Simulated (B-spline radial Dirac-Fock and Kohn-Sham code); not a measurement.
## Energy-loss ionisation edge P2 (6p1/2) of Lr

System: the free lawrencium atom, [Rn] 5f14 7s2 7p1. The computed values come from an atomic code on a B-spline grid: the first Born approximation with generalised oscillator strengths from a Dirac-Hartree-Slater potential (longitudinal and transverse terms; continuum final states only, so no white lines or fine structure). The edge is taken at 52.18 eV (orbital energy of the model).

Edge shape dσ/dE in barn per eV:

| E − edge (eV) | 80 kV, 5 mrad | 80 kV, 100 mrad | 100 kV, 10 mrad |
| --- | --- | --- | --- |
| 1 | 4420 | 6310 | 4850 |
| 3 | 4040 | 5860 | 4470 |
| 6 | 3390 | 5090 | 3820 |
| 10 | 2620 | 4130 | 3020 |
| 15 | 1870 | 3150 | 2220 |
| 20 | 1350 | 2430 | 1640 |
| 30 | 747 | 1560 | 947 |
| 40 | 450 | 1090 | 592 |
| 50 | 286 | 813 | 388 |
| 65 | 156 | 554 | 218 |
| 80 | 90.6 | 392 | 130 |
| 100 | 47.9 | 254 | 70.4 |
| 125 | 23.9 | 155 | 36.2 |
| 150 | 13.0 | 105 | 20.3 |
| 200 | 4.66 | 60.2 | 7.65 |
| 250 | 2.01 | 39.2 | 3.44 |
| 300 | 0.984 | 27.0 | 1.76 |

For the first setting the maximum lies 1 eV above the edge. The intensity 300 eV above the edge is 0.022 % of the maximum.
